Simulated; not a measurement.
Tc III, configuration [Ar] 3d10 4s1 4p6 4d5 4f1 (not the ground configuration).

Calculated with a radial shooting solver on a logarithmic mesh with Libxc functionals: non-relativistic Kohn-Sham, r2SCAN, spin-polarised, spherical densities, point nucleus; open shells are filled with parallel spins first (spin-orbit coupling, left out, can overturn this in heavy ions); meta-GGA in the generalised Kohn-Sham scheme; relativity is left out, which matters for an element this heavy.

Energy parts (eV):
| part | energy |
|---|---|
| total | -114370.123 |
| kinetic | 114320.074 |
| electron-nucleus | -271108.067 |
| Hartree | 45836.002 |
| exchange-correlation | -3418.133 |

Orbitals (lengths in bohr, moments of r in powers of bohr; <r^-3> diverges for s and p1/2; r(max) is where P^2 peaks; r(90%) holds 90 % of the orbital's charge):
1s up: occ. 1; eigenvalue (eV) -20391.09; r(90%) 0.0631; <r^2> 0.001682; r(max) 0.02345
1s down: occ. 1; eigenvalue (eV) -20390.89; r(90%) 0.0631; <r^2> 0.001682; r(max) 0.02345
2s up: occ. 1; eigenvalue (eV) -2895.257; r(90%) 0.238; <r^2> 0.02811; r(max) 0.1308
2s down: occ. 1; eigenvalue (eV) -2893.915; r(90%) 0.238; <r^2> 0.02810; r(max) 0.1308
2p up: occ. 3; eigenvalue (eV) -2672.437; <r^-3> 2488; r(90%) 0.215; <r^2> 0.02140; r(max) 0.1029
2p down: occ. 3; eigenvalue (eV) -2671.413; <r^-3> 2489; r(90%) 0.215; <r^2> 0.02139; r(max) 0.1029
3s up: occ. 1; eigenvalue (eV) -530.8944; r(90%) 0.628; <r^2> 0.2077; r(max) 0.3827
3s down: occ. 1; eigenvalue (eV) -530.3206; r(90%) 0.627; <r^2> 0.2076; r(max) 0.3829
3p up: occ. 3; eigenvalue (eV) -443.8313; <r^-3> 417.2; r(90%) 0.634; <r^2> 0.2057; r(max) 0.3701
3p down: occ. 3; eigenvalue (eV) -443.0638; <r^-3> 416.2; r(90%) 0.633; <r^2> 0.2054; r(max) 0.3705
3d up: occ. 5; eigenvalue (eV) -284.8874; <r^-3> 62.19; r(90%) 0.633; <r^2> 0.1900; r(max) 0.3122
3d down: occ. 5; eigenvalue (eV) -283.6153; <r^-3> 62.13; r(90%) 0.632; <r^2> 0.1894; r(max) 0.3126
4s up: occ. 1; eigenvalue (eV) -99.9833; r(90%) 1.56; <r^2> 1.311; r(max) 0.9737
4s down: occ. 0; eigenvalue (eV) -92.9390; r(90%) 1.56; <r^2> 1.312; r(max) 0.9681
4p up: occ. 3; eigenvalue (eV) -74.0452; <r^-3> 63.17; r(90%) 1.71; <r^2> 1.537; r(max) 1.029
4p down: occ. 3; eigenvalue (eV) -66.9817; <r^-3> 63.91; r(90%) 1.71; <r^2> 1.543; r(max) 1.023
4d up: occ. 5; eigenvalue (eV) -33.1916; <r^-3> 6.200; r(90%) 2.24; <r^2> 2.501; r(max) 1.206
4d down: occ. 0; eigenvalue (eV) -26.2445; <r^-3> 6.107; r(90%) 2.32; <r^2> 2.636; r(max) 1.206
5s up: occ. 0; eigenvalue (eV) -22.2396; r(90%) 3.90; <r^2> 8.185; r(max) 2.424
5p up: occ. 0; eigenvalue (eV) -16.4508; <r^-3> 8.343; r(90%) 4.63; <r^2> 11.45; r(max) 2.835
4f up: occ. 1; eigenvalue (eV) -6.3521; <r^-3> 0.03524; r(90%) 7.82; <r^2> 30.56; r(max) 4.608

The highest occupied level is 4f up at -6.352 eV. The configuration is held as typed, so some empty levels lie below it. The spin density at the nucleus is 78.91 e/bohr^3 (1s 0.68, 2s -0.84, 3s 1.16, 4s 77.91). The density falls to 0.001 e/bohr^3 at r = 4.10 bohr. Virial ratio -V/T = 2.00044. Summed over all electrons, <r^2> = 57.35 bohr^2, which gives a Langevin (diamagnetic) susceptibility term of -45.4 x 10^-6 cm^3/mol. Spin moment in Bohr magnetons: 7.

Timing: the calculation behind this took 0.11 s on one thread (processor not recorded).
